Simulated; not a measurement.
Reaction (silylene formation by 1,1-elimination): `C[N]([SiH2]Cl)[GeH2][Cl]` → `C[NH][GeH2][Cl]` + `[SiH]Cl`

Gas-phase electronic energies from the program, PBE0-D4/def2-TZVP geometries. CCSD(T)/CBS is the MP2 limit (def2-TZVPP, def2-QZVPP) plus CCSD(T) − MP2 in def2-TZVPP, frozen cores. This one scheme is used for every species. For Ge outer-core shells are correlated without core-valence functions, which leaves a few kJ/mol of doubt a bond. Scalar relativity is left out up to krypton. One conformer a species, not always the lowest.

`C[N]([SiH2]Cl)[GeH2][Cl]`:

Z-matrix (Å, degrees):
```
C
N 1 1.462
H 1 1.094 2 110.9
H 1 1.093 2 110.3 3 118.6
H 1 1.095 2 112.1 3 -121.5
Si 2 1.705 1 119.8 3 -136.7
Ge 2 1.828 1 116.6 3 50.0
Cl 6 2.067 2 112.8 1 -74.8
H 6 1.480 2 109.9 1 42.4
H 6 1.478 2 108.4 1 166.9
Cl 7 2.161 2 107.6 1 -68.4
H 7 1.528 2 109.3 1 174.1
H 7 1.533 2 110.5 1 46.1
```

`C[NH][GeH2][Cl]`:

Z-matrix (Å, degrees):
```
C
N 1 1.452
H 1 1.097 2 114.0
H 1 1.093 2 110.1 3 121.9
H 1 1.093 2 109.5 3 -120.6
Ge 2 1.813 1 119.8 3 73.1
H 2 1.010 1 112.3 3 -64.1
Cl 6 2.179 2 112.1 1 -61.6
H 6 1.530 2 109.0 1 -179.1
H 6 1.531 2 108.6 1 54.2
```

`[SiH]Cl`:

```xyz
3

Si    0.561    0.077    0.601
Cl    0.157   -0.988   -1.136
H    -0.718    0.912    0.536
```

| species | CCSD(T)/def2-TZVPP energy (Eh) |
| --- | --- |
| `C[N]([SiH2]Cl)[GeH2][Cl]` | -3381.15797 |
| `C[NH][GeH2][Cl]` | -2631.69124 |
| `[SiH]Cl` | -749.36676 |

Problem. Work out ΔE.

Solution. ΔE = (-2631.69124) + (-749.36676) − (-3381.15797) = 0.09997 Eh = +2.72 eV. CCSD(T)/CBS gives +2.77 eV.

Largest T1 diagnostic among the species: 0.013.

In def2-TZVPP, CCSD(T) changes the Hartree–Fock value by +0.14 eV (the triples alone add +0.03 eV) and MP2 changes it by +0.37 eV. From PBE to PBE0 (25 % exact exchange), in def2-TZVPP and without D4, ΔE moves by +0.19 eV.

Wall times of runs on species here (3 to 13 atoms): PBE0-D4/def2-TZVPP single point (3 runs), 0.91 to 3.6 s each on 2 to 4 threads, plus one NVIDIA H100 GPU for one of the runs; MP2/def2-QZVPP single point (2 runs), 5.5 to 16 s each on 2 to 4 threads, plus one NVIDIA H100 GPU for one of the runs; CCSD(T)/def2-QZVPP single point, 16 s on 2 threads; PBE0-D4/def2-TZVP vibrational analysis (2 runs), 11 s to 1.8 min each on 2 to 4 threads. They ran on AMD EPYC 7R13 or Intel Xeon at 2.8 GHz (where recorded). Some hosts and some GPUs were shared, and the program was a development build.
